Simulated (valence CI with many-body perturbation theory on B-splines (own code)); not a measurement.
Results of a calculation; reference values are marked as such.
Basis-set convergence for Cf⁶⁷⁺

Method: relativistic CI+MBPT: three valence electrons over a frozen Dirac-Fock core [Ar] 3d10, radial functions for each j: 9 s, 9 p, 8 d, 6 f, 3 g, 1 h, with the one-electron correlation potential Σ1, the two-electron term Σ2, the three-electron term Σ3, Breit, model QED; selected CI, second order for the rest, scaled by the run's own slope (own B-spline code, finite nucleus).

The last digits are not significant, and no measured levels were compared; by estimate large intervals hold to a few tenths of a per cent, small ones and those within an open d or f shell to about a per cent.

The reference run has the lowest level (4s^2 4p1/2) J=1/2 and an ionisation energy of 5194.16 eV. Its largest variational space holds 9171 state functions.

Levels are named by their leading jj configuration (3d3/2^4 stands for four electrons in 3d with j = 3/2), which in mixed levels can hold well under half, so a name can repeat and another be missing. Letters in brackets count levels of one name in rising energy.

Changed runs:
A. basis 6 s, 6 p, 5 d, 3 f, 1 g
B. basis 5 s, 5 p, 4 d, 2 f

Excitation energies of the reference run in cm⁻¹, and shifts in cm⁻¹:

```csv
Level,Reference,A,B
(4s 4p1/2^2) J=1/2,1343310,-6.4,+60
(4s^2 4p3/2) J=3/2,3608350,-71,-195
(4s 4p1/2 4p3/2) J=3/2 [a],4776970,-239,-803
(4s 4p1/2 4p3/2) J=5/2,4884100,-85,-226
(4s 4p1/2 4p3/2) J=3/2 [b],5022080,-14,+86
(4s 4p1/2 4p3/2) J=1/2,5043590,-17,+107
(4s^2 4d3/2) J=3/2,5639760,+87,+786
(4s^2 4d5/2) J=5/2,6336840,+24,+539
(4p1/2^2 4p3/2) J=3/2,6356630,-94,-186
(4s 4p1/2 4d3/2) J=3/2 [a],6705360,-219,-496
(4s 4p1/2 4d3/2) J=5/2,6807740,-74,+86
(4s 4p1/2 4d3/2) J=1/2,6964250,+39,+743
Ionisation energy (eV),5194.16,-0.036,-0.11
```

Run times: 3 timed runs behind this took 17 to 27 s of wall time each, on one thread of Arm Neoverse V2. The hosts were shared, so the times are rough.
